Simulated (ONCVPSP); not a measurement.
## Transferability test, ONCV potential for francium

| Item | Value |
| --- | --- |
| Element | francium (Fr) |
| Generator | ONCVPSP 4.0.1 |
| Type | optimised norm-conserving Vanderbilt (ONCV) |
| Functional | PBE |
| Relativity | scalar-relativistic |
| Frozen core | [Xe] 4f14 5d10 |
| Valence charge | 9 |
| Reference configuration | 6s2 6p6 6d1 |
| Partial waves | 6s: rc 2.60 bohr, ncon 4, nbas 7, qcut 4.3 1/bohr, 2 projectors, debl 3.8 Ha; 6p: rc 3.20 bohr, ncon 3, nbas 7, qcut 5.5 1/bohr, 3 projectors, debl 1 Ha; 6d: rc 4.00 bohr, ncon 4, nbas 8, qcut 2.4 1/bohr, 2 projectors, debl 3.9 Ha |
| Local potential | polynomial inside 2.05 bohr (lpopt 5, dvloc0 6 Ha) |
| Core correction | none |

Energies are relative to the spin-unpolarised reference configuration 6s2 6p6 6d1; without spin polarisation the order of configurations can differ from experiment. Not all tests gave a result: 1 of 4 tests not solved or not reliable.

```csv
valence configuration,charge,ΔE all-electron (eV),error AE − PS (meV)
6s2 6p6 6d0 7s1,0,-1.926,+9.0
6s2 6p6 6d0,+1,2.109,+1.8
6s2 6p6 6d0 7s0.5,+0.5,-0.392,+6.3
```

Note: no bound ghost flagged; GHOST(+) flagged for d at 105.6 eV.

Timing: the ONCVPSP run behind this needed 4.5 s of wall time on one thread (processor not recorded).
